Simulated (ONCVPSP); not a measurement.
# Building the ONCV potential for carbon (C) (PBEsol, non-relativistic).

The input file (ONCVPSP 4.0.1):

```
# ATOM AND REFERENCE CONFIGURATION
# atsym  z   nc   nv     iexc    psfile
  C 6.00    1    1  -116133      upf
#
#   n    l    f
    1    0    2.00
    2    0    2.00
#
# PSEUDOPOTENTIAL AND OPTIMIZATION
# lmax
    1
#
#   l,   rc,      ep,       ncon, nbas, qcut
    0    0.90    0.00    5    9    7.20
    1    0.75    0.17    3    6   13.30
#
# LOCAL POTENTIAL
# lloc, lpopt,  rc(5),   dvloc0
    1    5    0.75    0.00
#
# VANDERBILT-KLEINMAN-BYLANDER PROJECTORs
# l, nproj, debl
    0    1    2.30
    1    0    1.50
#
# MODEL CORE CHARGE
# icmod, fcfact, rcfact
    1    0.70    0.00
#
# LOG DERIVATIVE ANALYSIS
# epsh1, epsh2, depsh
   -3.00    5.00    0.02
#
# OUTPUT GRID
# rlmax, drl
    6.00    0.01
#
# TEST CONFIGURATIONS
# ncnf
    4
# nvcnf
#   n    l    f
    2
    2    0    2.00
    2    1    2.00
#
    2
    2    0    2.00
    2    1    1.00
#
    1
    2    0    1.00
#
    2
    2    0    0.00
    2    1    4.00
#
```

Command:

```bash
oncvpspnr.x < C.dat > C.out
```

Resulting log (shortened: citation, most of the input echo, consistency checks and plot data are left out):

```
ONCVPSP  (Optimized Norm-Conservinng Vanderbilt PSeudopotential)
scalar-relativistic version 4.0.1

#   n    l    f        energy (Ha)
    1    0    2.00    -1.1281674E+01
    2    0    2.00    -1.4758604E+00

Reference configufation results
  iterations    24
  all-electron total energy (Ha)   -3.62975206D+01

Begin loop to  construct optimized pseudo wave functions
and semi-local pseudopoentials for all angular momenta

Calculating optimized projector #   1

 for l=   0

    Fraction of norm inside rc  0.194468
    Optimizing pswf for qcut=   7.21 a_B^-1,  ecut=  25.99 Ha
    Residual kinetic energy error=  1.40D-03 Ha

    Energy error per electron        Cutoff
         Ha          eV             Ha
         0.01000     0.27211       13.80
         0.00100     0.02721       67.22
         0.00010     0.00272      255.61
         0.00001     0.00027      295.30

WARNING wellstate: moderately localized bound state found for n= 2 l=  1
WARNING scattering state with energy  0.05000000
WARNING will be used for the first projector

   Wellstate for l =  1  n =  3
     eigenvalue =   0.0500
     asymptotic potential =   0.5500
     half-point radius =  2.2785

Calculating optimized projector #   1

 for l=   1

    Fraction of norm inside rc  0.056130
    Optimizing pswf for qcut=  13.30 a_B^-1,  ecut=  88.49 Ha
    Residual kinetic energy error=  7.19D-06 Ha

    Energy error per electron        Cutoff
         Ha          eV             Ha
         0.01000     0.27211       29.31
         0.00100     0.02721       51.78
         0.00010     0.00272       70.19
         0.00001     0.00027       85.92

Construct Vanderbilt / Kleinmman-Bylander projectors

Model core correction analysis
  based on d2Exc/dn_idn_j

d2excae - all-electron derivatives

   -1.949325D-02

d2excps - pseudofunction derivatives with no core correction

   -2.261365D-02

rms 2nd derivative error    3.120398E-03

Polynomial model core charge

d2excps - pseudofunction derivatives with core correction

   -1.967754D-02

rms 2nd derivative error    1.842886E-04

Pseudoatom total energy   -4.085686

Diagnostic tests using Vanderbilt-Kleinman-Bylander pseudopotentials
  1 or more projectors used as specified by nproj input data

   l    rcore       rmatch      e in        delta e   norm test  slope test

   0   0.9004558   0.9277956  -1.4758604   0.0000000   1.0000000   1.0000000

   1   0.7525286   0.7753770   0.0500000  -0.0000477   0.9999956   0.9999956

 Testing for bound ghosts
   n   l    E NL Schr. Eq   E Basis Diag.   E Cutoff

   1   0       -1.475860       -1.394466    320.40

 Testing for highly-localized positive-energy ghosts
       l    <radius>/rc     E Basis Diag.   E Cutoff

Test configuration 0

   n   l     f        eae           eps        diff
   1   0  2.0000  -11.28167380
   2   0  2.0000   -1.47586036   -1.47586036    0.00D+00

    Total energies and differences
      AE_ref= -3.62975206D+01  AE_tst= -3.62975206D+01  dif=  0.00D+00
      PS_ref= -4.08568629D+00  PS_tst= -4.08568629D+00  dif= -8.88D-16
      PSP excitation error=  8.88D-16

Test configuration 1

   n   l     f        eae           eps        diff
   1   0  2.0000   -9.99301623
   2   0  2.0000   -0.50113626   -0.50248625   -1.35D-03
   2   1  2.0000   -0.19244573   -0.19224694    1.99D-04

    Total energies and differences
      AE_ref= -3.62975206D+01  AE_tst= -3.75769216D+01  dif= -1.28D+00
      PS_ref= -4.08568629D+00  PS_tst= -5.36470326D+00  dif= -1.28D+00
      PSP excitation error= -3.84D-04

Test configuration 2

   n   l     f        eae           eps        diff
   1   0  2.0000  -10.54342489
   2   0  2.0000   -0.94101341   -0.94212112   -1.11D-03
   2   1  1.0000   -0.62143768   -0.62129898    1.39D-04

    Total energies and differences
      AE_ref= -3.62975206D+01  AE_tst= -3.71803097D+01  dif= -8.83D-01
      PS_ref= -4.08568629D+00  PS_tst= -4.96826951D+00  dif= -8.83D-01
      PSP excitation error= -2.06D-04

Test configuration 3

   n   l     f        eae           eps        diff
   1   0  2.0000  -12.13654725
   2   0  1.0000   -2.05091473   -2.04797830    2.94D-03

    Total energies and differences
      AE_ref= -3.62975206D+01  AE_tst= -3.45356656D+01  dif=  1.76D+00
      PS_ref= -4.08568629D+00  PS_tst= -2.32523046D+00  dif=  1.76D+00
      PSP excitation error=  1.40D-03

Test configuration 4

psatom: WARNING lschvkbb convergence error n,l,iter=   2   1  51
ea(ii),et,emin,emax -2.978297E-01 -2.680467E-01 -2.680467E-01 -2.680467E-01
run_config: WARNING for fully non-local PS atom, stg. 2
 WARNING no output for configuration 5
```

oncvpspnr.x prints “scalar-relativistic version” in its banner although the run is non-relativistic.

The run took about 1.4 s on one core of a shared server CPU.
